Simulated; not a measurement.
Species: At I. Configuration: [Hg] 6p5. Calculated with a radial shooting solver on a logarithmic mesh with Libxc functionals: scalar-relativistic Kohn-Sham, LDA (Slater exchange, VWN5 correlation), spin-unpolarised, spherical densities, finite nucleus; Fermi nuclear charge, rms radius 5.5391 fm; hard spherical wall at 8 bohr.

Unscreened Slater integrals over Kohn-Sham orbitals (cm^-1). Empty in this configuration: 7s.

\begin{tabular}{lr}
integral & value \\ \hline
F0(6p,6p) & 75816 \\
F2(6p,6p) & 40457 \\
F0(6p,6s) & 85467 \\
G1(6p,6s) & 50921 \\
F0(6p,5d) & 94797 \\
F2(6p,5d) & 28385 \\
G1(6p,5d) & 9705.6 \\
G3(6p,5d) & 8492.5 \\
F0(6p,5p) & 96929 \\
F2(6p,5p) & 22199 \\
G0(6p,5p) & 3609.5 \\
G2(6p,5p) & 4890.0 \\
F0(6p,7s) & 50158 \\
G1(6p,7s) & 7832.0 \\
F0(6s,6s) & 101460 \\
F0(6s,5d) & 120710 \\
G2(6s,5d) & 23192 \\
F0(6s,5p) & 125070 \\
G1(6s,5p) & 9779.5 \\
F0(6s,7s) & 52195 \\
G0(6s,7s) & 2747.0 \\
F0(5d,5d) & 176120 \\
F2(5d,5d) & 92615 \\
F4(5d,5d) & 62286 \\
F0(5d,5p) & 194170 \\
F2(5d,5p) & 99445 \\
G1(5d,5p) & 122340 \\
G3(5d,5p) & 76504 \\
F0(5d,7s) & 54683 \\
G2(5d,7s) & 2444.2 \\
F0(5p,5p) & 220370 \\
F2(5p,5p) & 118870 \\
F0(5p,7s) & 55319 \\
G1(5p,7s) & 1302.7 \\
F0(7s,7s) & 42903 \\
\end{tabular}

Derived for the open shells (J is the average intra-shell exchange parameter used in DFT+U). 6p: J = F2/5 = 8091 cm^-1.

The run behind this took 0.2 s on one thread (processor not recorded).
